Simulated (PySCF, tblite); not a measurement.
Isomers of C5H7ClO. Calculated harmonic vibrations of the isolated species, GFN2-xTB (tblite), most abundant isotopes, no scaling. This tight-binding method is rough: wavenumbers can miss measured ones by several per cent, in bad cases by 10 to 20. One conformer each.

Electronic energies: PBE0/pcSseg-1 single points on the GFN2-xTB geometries (PySCF, gas phase).

| SMILES | electronic energy, lowest = 0 (kcal/mol) |
| --- | --- |
| C=C(CC)C(=O)Cl | 5.9 |
| CC(C)=CC(=O)Cl | 0.0 |
| CC(C)(Cl)C=C=O | 13.7 |
| CC(C)C(Cl)=C=O | 23.1 |

Task: How do GFN2-xTB zero-point energies change the relative energies?

Result: 
| SMILES | ZPE (kcal/mol) | of it from modes above 1550 cm⁻¹ | electronic (kcal/mol) | with ZPE, lowest = 0 (kcal/mol) | lowest mode (cm⁻¹) | rings |
| --- | --- | --- | --- | --- | --- | --- |
| CC(C)=CC(=O)Cl | 66.8 | 35.3 | 0.0 | 0.0 | 52 | 0 |
| C=C(CC)C(=O)Cl | 67.2 | 35.5 | 5.9 | 6.3 | 19 | 0 |
| CC(C)(Cl)C=C=O | 66.6 | 33.7 | 13.7 | 13.5 | 47 | 0 |
| CC(C)C(Cl)=C=O | 67.4 | 33.6 | 23.1 | 23.6 | 48 | 0 |

The zero-point energies span 0.8 kcal/mol, from `CC(C)(Cl)C=C=O` to `CC(C)C(Cl)=C=O`. The order is unchanged.

Task: And how do the electronic energies of GFN2-xTB itself compare?

Result: `CC(C)=CC(=O)Cl` 0.0; `C=C(CC)C(=O)Cl` 8.1; `CC(C)(Cl)C=C=O` 8.1; `CC(C)C(Cl)=C=O` 13.6 kcal/mol, lowest = 0. Against the energies above, taken from the same isomer `CC(C)=CC(=O)Cl`, the largest difference is 9.5 kcal/mol.

Task: What do entropy and thermal enthalpy add at 298.15 K and 1 bar (rigid rotor, harmonic oscillator, one conformer each)?

Result: 
```csv
SMILES,point group,symmetry number,S (cal/(mol K)),H − H(0) (kcal/mol),ZPE + H − H(0) − TS (kcal/mol)
CC(C)=CC(=O)Cl,Cs,1,91.1,5.89,45.6
CC(C)(Cl)C=C=O,C1,1,89.9,5.89,45.7
CC(C)C(Cl)=C=O,Cs,1,91.7,6.00,46.0
```

Not tabulated: `C=C(CC)C(=O)Cl` (lowest mode only 19 cm⁻¹).

Wall times with 14 atoms in the input, where recorded: PBE0/pcSseg-1 NMR shielding in PySCF (4 runs), 18 to 56 s each. They ran on one thread of Arm Neoverse V1 or Arm Neoverse V2 (where recorded). The times give a sense of scale. Some hosts were shared, so the times are rough.
